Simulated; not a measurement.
Mt XXXIX, 71 electrons, occupied as [Kr] 4d10 4f14 5s1 5p6 5d(3/2: 4, 5/2: 0) (not the ground configuration).

All-electron calculation, Dirac Kohn-Sham, PBE, spin-unpolarised, spherical densities, finite nucleus; Fermi nuclear charge, rms radius 6.02 fm (estimated from 0.836 A^(1/3) + 0.57 fm). Program: a radial shooting solver on a logarithmic mesh with Libxc functionals.

Energy parts (eV):
| part | energy |
|---|---|
| total | -1176568.10 |
| kinetic | 1636768.89 |
| electron-nucleus | -3123857.38 |
| Hartree | 327119.61 |
| exchange-correlation | -16599.22 |

Orbitals (lengths in bohr, moments of r in powers of bohr):
orbital,occ.,eigenvalue (eV),<1/r>,small-component weight
1s1/2,2,-179074.7,173.6,1.92e-01
2s1/2,2,-36925.44,46.06,4.71e-02
2p1/2,2,-35972.61,46.52,4.76e-02
2p3/2,4,-26675.05,27.83,3.67e-02
3s1/2,2,-10739.93,16.28,1.65e-02
3p1/2,2,-10277.61,16.30,1.66e-02
3p3/2,4,-8037.743,11.32,1.34e-02
3d3/2,4,-7312.877,11.22,1.33e-02
3d5/2,6,-6916.308,10.43,1.26e-02
4s1/2,2,-3885.135,6.995,6.47e-03
4p1/2,2,-3661.134,6.918,6.40e-03
4p3/2,4,-3018.557,5.225,5.17e-03
4d3/2,4,-2669.063,5.065,4.95e-03
4d5/2,6,-2560.817,4.787,4.69e-03
4f5/2,6,-2105.163,4.584,4.36e-03
4f7/2,8,-2072.995,4.480,4.25e-03
5s1/2,1,-1808.074,3.407,2.69e-03
5p1/2,2,-1705.671,3.328,2.61e-03
5p3/2,4,-1493.965,2.712,2.21e-03
5d3/2,4,-1337.526,2.578,2.05e-03
5d5/2,0,-1301.811,2.479,1.97e-03

The highest occupied level is 5d3/2 at -1337.5 eV. Summed over all electrons, <r^2> = 6.026 bohr^2, which gives a Langevin (diamagnetic) susceptibility term of -4.77 x 10^-6 cm^3/mol. The electron density at the nucleus is 2.67e+07 e/bohr^3. The density falls to 0.001 e/bohr^3 at r = 1.26 bohr.

The calculation behind this took 0.17 s on one thread (processor not recorded).
